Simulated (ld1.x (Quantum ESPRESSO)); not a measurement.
# Cm: ultrasoft pseudisation with PBEsol, scalar-relativistic reference atom.

ld1.x (Quantum ESPRESSO) 7.5 input, shortened:

```
&input
   title='Cm', zed=96., rel=1, dft='PBESOL', iswitch=3,
   config='[Rn] 5f7 6d1 7s2 7p0'
 /
 &inputp
   pseudotype=3, tm=.true., lloc=-1, rcloc=2.40,
   nlcc=.true., rcore=0.95,
   which_augfun='PSQ', rmatch_augfun=1.15
 /
8
6S  1  0   2.00   0.00  1.80  2.00  0.0
7S  2  0   2.00   0.00  1.80  2.00  0.0
6P  2  1   6.00   0.00  2.20  2.85  0.0
7P  3  1   0.00   0.00  2.20  2.85  0.0
6D  3  2   1.00   0.00  3.55  4.20  0.0
6D  3  2   0.00   0.20  3.55  4.20  0.0
5F  4  3   7.00   0.00  1.15  1.30  0.0
5F  4  3   0.00   1.25  1.15  1.30  0.0
 &test
   configts(1)='5f7 6s2 6p6 6d1 7s2 7p0'
 /
```

All-electron outer shells of the reference configuration (PBEsol, scalar-relativistic, ld1.x):

```json
{"shell": "5p", "level (eV)": "-247.39", "outermost node (bohr)": "0.38", "outermost maximum (bohr)": "0.65"}
{"shell": "5d", "level (eV)": "-120.98", "outermost node (bohr)": "0.40", "outermost maximum (bohr)": "0.73"}
{"shell": "6s", "level (eV)": "-56.11", "outermost node (bohr)": "0.72", "outermost maximum (bohr)": "1.23"}
{"shell": "6p", "level (eV)": "-25.98", "outermost node (bohr)": "0.82", "outermost maximum (bohr)": "1.49"}
{"shell": "5f", "level (eV)": "-6.81", "outermost node (bohr)": "0.40", "outermost maximum (bohr)": "0.91"}
{"shell": "7s", "level (eV)": "-4.56", "outermost node (bohr)": "1.60", "outermost maximum (bohr)": "3.23"}
{"shell": "6d", "level (eV)": "-2.03", "outermost node (bohr)": "0.98", "outermost maximum (bohr)": "2.25"}
{"shell": "7p", "level (eV)": "-1.08", "outermost node (bohr)": "2.06", "outermost maximum (bohr)": "4.76"}
```

(1) Is the overlap operator S = 1 + Σ q|β⟩⟨β| positive definite (Bessel basis up to 400 Ry)?

Results:

(1) No: its lowest eigenvalue is -1.333, in the s channel, so the generalised eigenproblem breaks down once the basis is large enough.

Its largest configuration-test error is +42 meV (5f7 6s2 6p6 6d1 7s0 7p0). Test run stopped at test 4 of 7 (negative rho).

The ghost test of this file was not conclusive. Its overlap operator is not positive definite in a basis up to 400 Ry (lowest eigenvalue s -1.33, p -0.20, d -1.03), so the file is unfit for use: the generalised eigenproblem breaks down once the basis is large enough, and its test numbers describe a broken file.

The run behind this took 2 s on one thread (processor not recorded).
